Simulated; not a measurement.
Reactions of C$_{3}$H$_{6}$SSi, SMILES `C=C([SiH3])C=S`.

Calculated with an electronic-structure code (gas phase, PBE0-D4/def2-TZVP geometries, no zero-point term in ΔE). CCSD(T)/CBS adds triple-zeta CCSD(T) − MP2 to the extrapolated MP2 energy (def2 sets, frozen cores). This one scheme is used for every species. Functionals use def2-TZVPP. For Br, Sc outer-core shells are correlated without core-valence functions, which leaves a few kJ/mol of doubt a bond. Scalar relativity is left out up to krypton. Each species was taken in one conformer, which may not be the lowest.

```
                                                                        reaction  PBE-D4 (kJ/mol)  MP2/CBS(def2) (kJ/mol)  ωB97M-V (kJ/mol)  HF/CBS(def2) (kJ/mol)  CCSD(T)/CBS(def2) (kJ/mol)
                             `C=C([SiH3])C=S` + `CCCO` → `CCCO[SiH3]` + `C=CC=S`              -94                    -103              -103                   -129                        -103
                   `C=C([SiH3])C=S` + `OBC(F)Cl` → `OB([SiH3])C(F)Cl` + `C=CC=S`                3                      25                18                     16                          16
                  `C=C([SiH3])C=S` + `[OH][AlH2]` → `[AlH2][O]C=S` + `C=C[SiH3]`               14                      31                13                     -2                          23
  `C=C([SiH3])C=S` + `[OH][Al]([Cl])[Cl]` → `[SiH3][O][Al]([Cl])[Cl]` + `C=CC=S`             -108                    -121              -120                   -158                        -122
   `C=C([SiH3])C=S` + `O[SiH](Br)O[SiH3]` → `[SiH3]O[SiH](Br)O[SiH3]` + `C=CC=S`             -107                    -119              -118                   -149                        -120
                                 `C=C([SiH3])C=S` + H–F → `C=C(F)[SiH3]` + `C=S`               72                      97                63                     48                          79
                                `C=C([SiH3])C=S` + CH₃OH → `COC=S` + `C=C[SiH3]`               -8                       9                -6                    -12                           5
                     `C=C([SiH3])C=S` + `S[SiH2]S` → `[SiH3]S[SiH2]S` + `C=CC=S`              -83                     -82               -78                    -80                         -79
`C=C([SiH3])C=S` + `[NH2][Sc]([OH])[OH]` → `[NH2][Sc]([OH])[O][SiH3]` + `C=CC=S`             -116                    -127              -125                   -160                        -129
```

Largest T1 diagnostic: 0.018, for `[AlH2][O]C=S`.

Wall-clock times of runs on species here (2 to 15 atoms): PBE-D4/def2-TZVPP single point (22 runs), 0.2 to 3.2 s each on 2 to 4 threads, plus one NVIDIA H100 GPU for 2 of the runs; B97M-V/def2-TZVPP single point (17 runs), 0.45 to 12 s each on 2 to 4 threads, plus one NVIDIA H100 GPU for one of the runs; PBE0-D4/def2-TZVP relaxation (22 runs), 0.76 s to 4.5 min each on 2 to 4 threads, plus one NVIDIA H100 GPU for 3 of the runs; PBE0-D4/def2-TZVP vibrational analysis (17 runs), 1.2 s to 3 min each on 2 to 4 threads, plus one NVIDIA H100 GPU for 2 of the runs. They ran on various AMD EPYC, Arm Neoverse and Intel Xeon processors (where recorded). Some hosts and some GPUs were shared, so the times are rough. The program was a development build.
